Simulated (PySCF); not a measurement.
# Working out the ionisation energy of At

At [Xe] 4f14 5d10 6s2 6p5 (2P) → At⁺ [Xe] 4f14 5d10 6s2 6p4 (3P). Computed with PySCF 2.14 in aug-cc-pwCVTZ-DK3 (11s10p8d5f1g, 125 functions), with scalar relativity by spin-free X2C-1e. Frozen: [Kr] 4d10 4f14. Energies in hartree (1 hartree = 27.21139 eV):

```
             part     At (lower)    At⁺ (upper)
              UHF  -22864.660608  -22864.330611
MP2 opposite-spin      -0.503859      -0.480438
    MP2 same-spin      -0.274658      -0.264461
```

Problem. What does Hartree-Fock give?

Solution. (-22864.330611) − (-22864.660608) = 0.329997 hartree = 8.980 eV.

Problem. What do MP2 and SCS-MP2 (6/5 opposite-spin, 1/3 same-spin) give?

Solution. The opposite-spin parts differ by 0.637 eV and the same-spin parts by 0.277 eV. MP2: 8.980 + (0.637) + (0.277) = 9.894 eV. SCS-MP2: 8.980 + 1.2 × (0.637) + (0.277)/3 = 9.837 eV.

Reference: 9.318 eV (measured; NIST Atomic Spectra Database, ionization energies), between the lowest levels; spin-orbit coupling is absent from the calculation.

What remains against the reference includes basis incompleteness, the frozen core and correlation beyond second order.
